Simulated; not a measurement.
Cf27+, configuration [Xe] 4f14 5d3. Method: Dirac Kohn-Sham, exchange-only PBE, spin-unpolarised, spherical densities, finite nucleus; open shells fill j = l - 1/2 first; Fermi nuclear charge, rms radius 5.84 fm (estimated from 0.836 A^(1/3) + 0.57 fm); computed with a radial shooting solver on a logarithmic mesh with Libxc functionals.

Normalised radial functions P(r) = r R(r) (large component), r in bohr:

| r | 5d5/2 |
|---|---|
| 0.002327 | 0.0003 |
| 0.003055 | 0.0006 |
| 0.004042 | 0.0013 |
| 0.005305 | 0.0028 |
| 0.006963 | 0.0058 |
| 0.009213 | 0.0122 |
| 0.01209 | 0.0245 |
| 0.01587 | 0.0479 |
| 0.021 | 0.0921 |
| 0.02757 | 0.1650 |
| 0.03618 | 0.2767 |
| 0.04788 | 0.4281 |
| 0.06284 | 0.5741 |
| 0.08249 | 0.6315 |
| 0.1091 | 0.4679 |
| 0.1433 | 0.0233 |
| 0.1895 | -0.5760 |
| 0.2488 | -0.8821 |
| 0.3266 | -0.5181 |
| 0.4321 | 0.4613 |
| 0.5672 | 1.3081 |
| 0.7444 | 1.3885 |
| 0.985 | 0.7960 |
| 1.293 | 0.2486 |
| 1.697 | 0.0364 |
| 2.245 | 0.0018 |
| 2.947 | 0.0000 |

5d5/2 (empty): eigenvalue -743.81 eV, 2 radial nodes at r = 0.145, 0.383 bohr, <r> = 0.682 bohr, 90 % of the charge inside 0.966 bohr.

The run behind this took 0.16 s of wall time on one thread (processor not recorded).
